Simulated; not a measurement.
Candidate structures and what became of them. C2H4OSi2. Multiplicity 1 throughout.

A. C=[SiH]OC#[SiH]
B. c1oc[siH][siH]1
C. C1=C[SiH2]O[Si]1
D. O1[SiH2]C2=C1[SiH2]2
E. O[SiH]1C2=C1[SiH2]2

Q: Which starts end as the molecule drawn (same bond graph) with PBE0/def2-TZVP, restricted?

A: B, C, E. The others end as: A → lost Si–H; formed C–H, C–Si (bonds: 3 C–H, 1 C–O, 3 C–Si, 1 H–Si, 1 O–Si); D → formed Si–C (bonds: 1 C–C, 1 C–O, 4 C–Si, 4 H–Si, 1 O–Si).

```csv
,first stationary point,ΔE (kcal/mol)
A,minimum,74.1
B,"first-order saddle (C2v; mode on H; against the end: another conformation, C–Si–Si–H torsions 180° against 154°)",84.3
C,minimum,0.0
D,minimum,72.1
E,minimum,64.0
```

A symmetric start tends to keep its symmetry and may stop on a saddle point; such points were followed down their imaginary modes. ΔE is the electronic energy of the final structure above the lowest one found. Bonds are judged by distance (1.2 times the sum of covalent radii, 1.32 for bridging hydrogen, 1.5 where pieces are held stiffly; atoms across a flat four-ring of two O, N, S or halogen bridges, and doubly bridged s-block atoms, are not joined). A few starts can't show that the lowest structure is among them. Each isomer stands in the conformation that its start led to.
A: The run left the plane of its flat start without a push: numerical noise or an electronic solution of lower symmetry broke it.
